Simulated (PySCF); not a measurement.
C5H9NO.
Structure used (PBE0-D3(BJ)/def2-SVP), in Å, numbered top down from 1:
```xyz
16
C5H9NO angstrom
C     -1.0528    1.1680   -0.1082
N     -0.4866   -0.1563   -0.1103
C     -1.3883   -1.2803   -0.0822
C      0.8372   -0.3221    0.0606
C      1.7915    0.6414    0.2160
C      3.1766    0.2260    0.3537
O      3.5776   -0.9222    0.3381
H     -1.0187    1.6302    0.8952
H     -0.5015    1.8220   -0.8017
H     -2.0997    1.1233   -0.4358
H     -2.1002   -1.2343   -0.9225
H     -0.8159   -2.2129   -0.1692
H     -1.9694   -1.3214    0.8570
H      1.1901   -1.3597    0.0667
H      1.5594    1.7073    0.2520
H      3.9019    1.0700    0.4875
```

Linear response at PBE0/def2-SVPD (PySCF, frozen core in the response, non-relativistic).

Static isotropic polarisability: 82.55 au (12.23 Å³), principal values 52.8, 75.2, 119.7 au.

Problem. What is the polarisability at 1064 nm and at the sodium D line?

Solution. 84.01 au at 1064 nm (+1.8 %), 87.89 au at 589.3 nm (+6.5 %). The rise at 589.3 nm is 3.65 times that at 1064 nm; a pure ω² law gives 3.26. The lowest singlet lies at 317 nm, shorter than both wavelengths.

Problem. What is the isotropic C6 coefficient between two such molecules, C6 = (3/π)∫α(iω)² dω?

Solution. 2476 au (Eh·bohr⁶) by a ten-point quadrature over imaginary frequencies, which is 1480 eV·Å⁶ or 143 J·nm⁶/mol.

Problem. Which effective excitation energy ω̄ makes London's formula C6 = (3/4)α²ω̄ exact here?

Solution. ω̄ = 4·C6/(3α²) = 0.484 Eh = 13.2 eV. A one-pole form α(ω) = α/(1 − ω²/ω̄²) fitted to the 1064 nm value gives 8.8 eV. London's choice of the ionisation energy (7.98 eV, ΔSCF at the same level) gives C6 = 1500 au, 39 % too low.

Problem. How many electrons N does the Slater–Kirkwood formula C6 = (3/4)·√N·α^(3/2) need to give this C6?

Solution. N = (4·C6/3)²/α³ = 19.4; the species has 54 electrons in all.

Problem. What n − 1 at the D line would an ideal gas of it have at 273.15 K and 1 atm (2.6868 × 10¹⁹ cm⁻³), by n − 1 = 2π·N·α′?

Solution. 21.99 × 10⁻⁴, a formal value whether or not that pressure can be reached.

Problem. The lowest 6 singlets have (eV, f): 3.91, 0.000; 4.80, 0.479; 5.50, 0.028; 6.15, 0.005; 6.36, 0.011; 6.79, 0.004. What share of the static polarisability do they carry in the sum over states α = Σ f/ω²?

Solution. 16.41 au, 19.9 % of α; the largest term, 15.36 au, is that of the state at 4.80 eV. Their oscillator strengths add up to 0.53. Higher states carry the rest.

Problem. What three-body coefficient follows from the one-pole estimate C9 = (3/4)·α·C6?

Solution. 153000 au. This is an estimate from the two numbers above, not a computed integral.

Problem. What molar refraction at the D line follows from R = (4π/3)·N_A·α′, with α′ the polarisability volume?

Solution. α′ = 13.02 Å³ gives R = 32.85 cm³/mol, for isolated, non-vibrating species.

Problem. How anisotropic is the static polarisability, by Δα² = ½[(α1 − α2)² + (α2 − α3)² + (α3 − α1)²]?

Solution. Δα = 59.0 au, or 0.71 of the isotropic value.

One conformer stands for the species.

Cost: of two timed runs behind this (TDDFT PBE0/def2-SVPD; inputs of 16 atoms), the shorter needed 87 s of wall time and the longer 1.8 min, on one thread (processor not recorded).
